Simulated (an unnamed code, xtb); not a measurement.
Molecule: TaO$_{2}$, net charge 0, doublet state. SMILES: [O]=[Ta]=[O]

Atoms: Ta1, O2, O3. Bonds: Ta1-O2, Ta1-O3.

Optimised bond lengths (Å) and angles (degrees) at several levels: GFN1-xTB with xtb; r2SCAN/def2-TZVP with the unnamed code; PBE0/def2-TZVP with the unnamed code.

```json
[
 {"coordinate": "Ta1-O2", "GFN1-xTB": "1.717", "r2SCAN/def2-TZVP": "1.729", "PBE0/def2-TZVP": "1.719"},
 {"coordinate": "O2-Ta1-O3", "GFN1-xTB": "122.9", "r2SCAN/def2-TZVP": "104.8", "PBE0/def2-TZVP": "105.4"}
]
```
